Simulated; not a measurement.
Reactions of `[NH2][Al]([NH2])[Br]`.

Computed with an electronic-structure code on PBE0-D4/def2-TZVP structures; ΔE is electronic, products minus reactants. CBS: MP2 limit from def2 TZ/QZ plus the TZ coupled-cluster correction, frozen cores. Functionals use def2-TZVPP. B3LYP here is the variant with VWN-RPA as its local correlation; programs differ in this. Elements past krypton have def2 core potentials. For Br, Ge, I outer-core shells are correlated without core-valence functions, which leaves a few kJ/mol of doubt a bond. Scalar relativity is left out up to krypton. One conformer a species, not always the lowest.

```json
{"reaction": "`[NH2][Al]([NH2])[Br]` + `F[Si](F)([SiH3])Cl` → `[NH2][Al]([F])[Br]` + `N[Si](F)([SiH3])Cl`", "CCSD(T)/CBS(def2) (kJ/mol)": "-13"}
{"reaction": "`[NH2][Al]([NH2])[Br]` + `CC(F)Cl` → `[NH2][Al]([Cl])[Br]` + `CC(N)F`", "CCSD(T)/CBS(def2) (kJ/mol)": "?"}
{"reaction": "`[NH2][Al]([NH2])[Br]` + `O=CCCBr` → `[NH2][Al]([Br])[Br]` + `NCCC=O`", "CCSD(T)/CBS(def2) (kJ/mol)": "-51"}
{"reaction": "`[NH2][Al]([NH2])[Br]` + `C[Si](C)(C)F` → `[CH3][Al]([NH2])[Br]` + `C[Si](C)(N)F`", "CCSD(T)/CBS(def2) (kJ/mol)": "16"}
{"reaction": "`[NH2][Al]([NH2])[Br]` + `[Cl][GeH]([Cl])[Cl]` → `[NH2][AlH][Br]` + `[NH2][Ge]([Cl])([Cl])[Cl]`", "CCSD(T)/CBS(def2) (kJ/mol)": "66"}
{"reaction": "`[NH2][Al]([NH2])[Br]` + `C[Si](N)(F)Cl` → `[CH3][Al]([NH2])[Br]` + `N[Si](N)(F)Cl`", "CCSD(T)/CBS(def2) (kJ/mol)": "15"}
{"reaction": "`[NH2][Al]([NH2])[Br]` + `[F][GeH3]` → `[NH2][Al]([F])[Br]` + `[NH2][GeH3]`", "CCSD(T)/CBS(def2) (kJ/mol)": "-40"}
{"reaction": "`[NH2][Al]([NH2])[Br]` + `CCCI` → `C[CH2][Al]([NH2])[NH2]` + `BrCI`", "CCSD(T)/CBS(def2) (kJ/mol)": "222"}
{"reaction": "`[NH2][Al]([NH2])[Br]` + `N[SiH2][GeH3]` → `[NH2][AlH][Br]` + `N[SiH2][GeH2][NH2]`", "CCSD(T)/CBS(def2) (kJ/mol)": "?"}
{"reaction": "`[NH2][Al]([NH2])[Br]` + `C#[C][Ge]([Cl])([Cl])[Cl]` → `C#[C][Al]([NH2])[NH2]` + `[Cl][Ge]([Cl])([Cl])[Br]`", "CCSD(T)/CBS(def2) (kJ/mol)": "?"}
```

(1) Fill in the missing values. (An estimate is asked.)

Largest T1 diagnostic: 0.012, for `NCCC=O`.

## Answers

(1) The program gave: `[NH2][Al]([NH2])[Br]` + `CC(F)Cl` → `[NH2][Al]([Cl])[Br]` + `CC(N)F`: -95.7 kJ/mol; `[NH2][Al]([NH2])[Br]` + `N[SiH2][GeH3]` → `[NH2][AlH][Br]` + `N[SiH2][GeH2][NH2]`: +94.7 kJ/mol; `[NH2][Al]([NH2])[Br]` + `C#[C][Ge]([Cl])([Cl])[Cl]` → `C#[C][Al]([NH2])[NH2]` + `[Cl][Ge]([Cl])([Cl])[Br]`: +44.0 kJ/mol.

Wall-clock times of runs on species here (5 to 14 atoms): PBE0-D4/def2-TZVPP single point (28 runs), 1.1 to 13 s each on 2 to 4 threads; PBE0-D4/def2-TZVP relaxation (28 runs), 8 s to 4.2 min each on 2 to 4 threads, plus one NVIDIA H100 GPU for one of the runs; CCSD(T)/def2-TZVPP single point (28 runs), 11 s to 9.6 min each on 2 to 4 threads, plus one NVIDIA H100 GPU for one of the runs; PBE0-D4/def2-TZVP vibrational analysis (25 runs), 32 s to 3.5 min each on 2 to 4 threads, plus one NVIDIA H100 GPU for one of the runs. They ran on various AMD EPYC, Arm Neoverse and Intel Xeon processors (where recorded). Some hosts and some GPUs were shared with other jobs. The program was a development build.
